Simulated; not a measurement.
The numbers below are computed, except where a source is named.
Task: Species: No2+. Configuration: [Rn] 5f14. Level of theory: scalar-relativistic Kohn-Sham, BLYP, spin-unpolarised, spherical densities, finite nucleus; Fermi nuclear charge, rms radius 5.9 fm (estimated from 0.836 A^(1/3) + 0.57 fm) (a radial shooting solver on a logarithmic mesh with Libxc functionals). Some entries of the table are withheld. Estimate them.

| orbital | occ. | eigenvalue (Ry) | <r> (bohr) |
|---|---|---|---|
| 1s | 2 | -11022.19 | 0.01161 |
| 2s | 2 | -2148.376 | (1) |
| 2p | 6 | -1710.594 | 0.04691 |
| 3s | 2 | -560.2457 | 0.1261 |
| 3p | 6 | -441.4848 | 0.1329 |
| 3d | 10 | -354.4849 | (2) |
| 4s | 2 | -151.4744 | (3) |
| 4p | 6 | -112.8585 | 0.2959 |
| 4d | 10 | -79.70411 | 0.3057 |
| 4f | 14 | -46.60442 | 0.2945 |
| 5s | 2 | -35.79411 | 0.5455 |
| 5p | 6 | -23.32752 | 0.6211 |
| 5d | 10 | -11.87071 | 0.7160 |
| 6s | 2 | -5.78784 | 1.206 |
| 6p | 6 | -2.98712 | 1.554 |
| 5f | 14 | -1.52768 | 1.049 |

Result: 
(1) 2s <r> (bohr): 0.04870
(2) 3d <r> (bohr): 0.1216
(3) 4s <r> (bohr): 0.2703

The run behind this took 0.24 s of wall time on one thread (processor not recorded).
